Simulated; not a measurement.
A set of 12 reactions (ligand exchange), with CCSD(T)/CBS values in kJ/mol:

```
                                                                       reaction      ΔE
   `C[B]([SiH3])[GaH2]` + `[CH3][AlH][SH]` → `[CH3][AlH][S][GaH2]` + `CB[SiH3]`  -111.6
           `[CH3][Sn]([OH])([OH])[Cl]` + H–F → `[CH3][Sn]([OH])([OH])[F]` + HCl    34.7
        `OC(O)[SiH2]Cl` + `N[Si](Cl)(Cl)Cl` → `Cl[SiH2]N[Si](Cl)(Cl)Cl` + `OCO`   -94.5
                                             `CC1CB1Br` + H–F → `CC1CB1F` + HBr   -33.4
         `[CH3][In]([CH3])[O][SiH3]` + NH₃ → `N[SiH3]` + `[CH3][In]([CH3])[OH]`    71.9
          `[SiH3]/C=C/[SiH3]` + `C[SiH](N)S` → `C[SiH](S)N[SiH3]` + `C=C[SiH3]`   -58.8
                                 `B[SiH](Br)C=O` + HCl → `B[SiH](Cl)Br` + `C=O`  -109.2
               `[Cl][GaH][CH2][GeH3]` + CH₃SH → `C[S][GaH][Cl]` + `[CH3][GeH3]`   -88.9
                `[OH][Zr]([F])([F])[Cl]` + H₂S → `[OH][Zr]([F])([F])[SH]` + HCl    70.9
                                      `C[SiH](S)Br` + H–F → `C[SiH](F)Br` + H₂S   -77.5
       `[CH3][Sn]([CH3])([CH3])[F]` + HBr → `[CH3][Sn]([CH3])([CH3])[Br]` + H–F   -56.0
`C[B]([SiH3])[GaH2]` + `[NH2][SbH][OH]` → `[OH][SbH][NH][SiH3]` + `C[BH][GaH2]`   -71.4
```

Program: an electronic-structure code. Geometries: PBE0-D4/def2-TZVP. ΔE: electronic, gas phase. CCSD(T)/CBS is the MP2 limit (def2-TZVPP, def2-QZVPP) plus CCSD(T) − MP2 in def2-TZVPP, frozen cores. This one scheme is used for every species. Functionals use def2-TZVPP. B3LYP here is the variant with VWN-RPA as its local correlation; programs differ in this. Elements past krypton have def2 core potentials. For Br, Ga, Ge, In, Sb, Sn, Zr outer-core shells are correlated without core-valence functions, which leaves a few kJ/mol of doubt a bond. Scalar relativity is left out up to krypton. Each species was taken in one conformer, which may not be the lowest. Close contacts that the SMILES don't draw, and that count in the energies: Br···B 2.50 Å in `B[SiH](Cl)Br`.

(1) Give the mean, mean absolute and largest difference (level minus CCSD(T)/CBS, kJ/mol) for: PBE-D4, PBE0-D4, B3LYP-D4, B2PLYP, PBE, PBE0, B3LYP, MP2/def2-TZVPP, SCS-MP2/def2-TZVPP, CCSD/def2-TZVPP, CCSD(T)/def2-TZVPP, HF/def2-QZVPP, MP2/def2-QZVPP, SCS-MP2/def2-QZVPP. (Best estimate.)

The largest T1 diagnostic in the set is 0.017, for `[OH][Zr]([F])([F])[SH]` (customary mark 0.02).

CCSD(T)/CBS is a level of theory with its own doubt, and the functionals carry their triple-zeta basis error, so these figures describe this set and don't rank the functionals.

Results:

(1) The program gave:
```
             level  mean  mean absolute  largest
            PBE-D4   3.1            8.8     19.9
           PBE0-D4   1.4            5.0     12.7
          B3LYP-D4  -0.9            4.4    -13.4
            B2PLYP  -2.0            5.3    -12.6
               PBE   2.9           10.1     20.2
              PBE0   1.2            5.9     13.0
             B3LYP  -1.2            8.6    -20.2
    MP2/def2-TZVPP  -2.1            4.2     -9.0
SCS-MP2/def2-TZVPP  -2.4            3.8    -11.2
   CCSD/def2-TZVPP  -0.7            3.5     -8.3
CCSD(T)/def2-TZVPP  -0.3            2.1      5.2
     HF/def2-QZVPP  -5.6           13.7    -29.8
    MP2/def2-QZVPP  -2.0            4.7     -9.4
SCS-MP2/def2-QZVPP  -2.3            3.4    -11.1
```

Wall times of runs on species here (2 to 14 atoms): PBE-D4/def2-TZVPP single point (40 runs), 0.2 to 8 s each on 2 to 4 threads, plus one NVIDIA H100 GPU for 4 of the runs; PBE0-D4/def2-TZVPP single point (40 runs), 0.15 to 6.5 s each on 2 to 4 threads, plus one NVIDIA H100 GPU for 4 of the runs; CCSD(T)/def2-QZVPP single point (12 runs), 0.75 s to 1.9 min each on 2 to 4 threads, plus one NVIDIA H100 GPU for 4 of the runs; MP2/def2-QZVPP single point (28 runs), 3.7 to 49 s each on 2 to 4 threads, plus one NVIDIA H100 GPU for 4 of the runs; CCSD(T)/def2-TZVPP single point (40 runs), 0.25 s to 17 min each on 2 to 4 threads, plus one NVIDIA H100 GPU for 6 of the runs; PBE0-D4/def2-TZVP vibrational analysis (34 runs), 1.2 s to 5.1 min each on 2 to 4 threads, plus one NVIDIA H100 GPU for 3 of the runs. They ran on various AMD EPYC, Arm Neoverse and Intel Xeon processors (where recorded). Some hosts and some GPUs were shared with other jobs. The program was a development build.
